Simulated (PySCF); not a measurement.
## How exact exchange moves a shielding

Molecule: `C1=CC1[Se][SiH2]Cl`, C3H5ClSeSi.

Bonds (- single, = double, # triple, : aromatic): Cl1-Si2 2.084 Å, Si2-Se3 2.250 Å, Se3-C4 1.986 Å, C4-C5 1.484 Å, C5=C6 1.299 Å, C6-C4 1.482 Å. Si2 carries H7, H8; C4 carries H9; C5 carries H10; C6 carries H11.

GIAO shieldings (ppm, equivalent atoms averaged) in PySCF 2.14 on the PBE0-D3(BJ)/def2-SVP geometry, basis pcSseg-1, gas phase, non-relativistic:

| functional | exact exchange (%) | σ(Cl1) | σ(Si2) | σ(Se3) | σ(C4) |
| --- | --- | --- | --- | --- | --- |
| BLYP | 0 | 890.9 | 311.3 | 1533.4 | 145.0 |
| BP86 | 0 | 900.9 | 320.9 | 1589.0 | 149.3 |
| PBE | 0 | 901.8 | 322.8 | 1601.1 | 149.9 |
| PBE0 | 25 | 932.0 | 341.0 | 1695.8 | 158.6 |
| mPW1PW91 | 25 | 931.5 | 339.2 | 1688.3 | 157.6 |
| BHandHLYP | 50 | 946.8 | 349.0 | 1718.9 | 162.6 |
| HF | 100 | 988.0 | 391.4 | 1896.0 | 178.4 |

Problem. Fit each shielding as a line in the percentage of exact exchange.

Solution. σ(Cl1) = 901.7 + 0.90 x (rms 5.9 ppm); σ(Si2) = 319.0 + 0.71 x (rms 4.4 ppm); σ(Se3) = 1585.0 + 3.14 x (rms 27.1 ppm); σ(C4) = 148.8 + 0.30 x (rms 1.9 ppm). The functionals also differ in their semilocal parts, which the line can't hold; Hartree–Fock has no correlation at all.

Problem. What does the line predict for B3LYP (20 %), and what does the run give?

Solution. σ(Cl1): 919.7 predicted, 916.4 computed; σ(Si2): 333.2 predicted, 326.0 computed; σ(Se3): 1647.8 predicted, 1613.0 computed; σ(C4): 154.8 predicted, 152.4 computed ppm.

Cost: 8 timed runs behind this (inputs of 11 atoms) needed 15 to 30 s of wall time each (median 19 s), on one thread of Arm Neoverse V1 or Arm Neoverse V2. Of these: HF/pcSseg-1 NMR shielding, 15 s; PBE0/pcSseg-1 NMR shielding, 16 s; BP86/pcSseg-1 NMR shielding, 28 s; BLYP/pcSseg-1 NMR shielding, 30 s. The times give a sense of scale, and aren't a controlled comparison. The hosts were shared with other jobs, which can slow a run.
